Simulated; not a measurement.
Reactions of CH7BOSi2, SMILES `[SiH3]B1C[SiH2]O1`.

Isolated molecules relaxed with PBE0-D4/def2-TZVP; ΔE leaves out vibrations. CBS: MP2 limit from def2 TZ/QZ plus the TZ coupled-cluster correction, frozen cores. This one scheme is used for every species, atoms too. No spin–orbit coupling; open shells (•) take unrestricted orbitals. Spin–orbit coupling would lower the free atoms: a little for B, C, O, Si. Bonds to Br are less sure, by a few kJ/mol each and by 10 to 20 or more in all where they break to atoms, as the def2 sets lack core-valence functions. Scalar relativity is left out up to krypton. One conformer a species, not always the lowest.

```tsv
reaction	MP2/CBS(def2) (kcal/mol)
`[SiH3]B1C[SiH2]O1` → `OB[SiH]1C[SiH2]1`	37.9
`[SiH3]B1C[SiH2]O1` → B• + C• + 7 H• + O• + 2 Si•	1053.1
`[SiH3]B1C[SiH2]O1` → `B1C[SiH2][SiH2]O1`	-18.3
`[SiH3]B1C[SiH2]O1` + HBr → `BrB1C[SiH2]O1` + SiH₄	-27.6
`[SiH3]B1C[SiH2]O1` + `OC(F)[SiH2]Br` → `BrB1C[SiH2]O1` + `OC(F)[SiH2][SiH3]`	-2.2
`[SiH3]B1C[SiH2]O1` → `C[Si]1([SiH3])BO1`	21.7
`[SiH3]B1C[SiH2]O1` → `OCB1[SiH2][SiH2]1`	95.7
`[SiH3]B1C[SiH2]O1` → `OB1[SiH2]C1[SiH3]`	36.8
```

Q: Give the CCSD(T)/CBS values in the same order. (Best estimate.)

A: The calculation gave: 36.8, 1040.5, -18.3, -25.2, -2.4, 20.9, 92.9, 37.1 kcal/mol.

Largest T1 diagnostic: 0.016, for `C[Si]1([SiH3])BO1`.

Wall times of runs on species here (2 to 12 atoms): PBE0-D4/def2-TZVP relaxation (11 runs), 2 to 49 s each; PBE0-D4/def2-TZVP vibrational analysis (4 runs), 3.5 s to 3.2 min each. They ran on 2 to 4 threads of various AMD EPYC, Arm Neoverse and Intel Xeon processors (where recorded). Some hosts were shared, so the times are rough. The program was a development build.
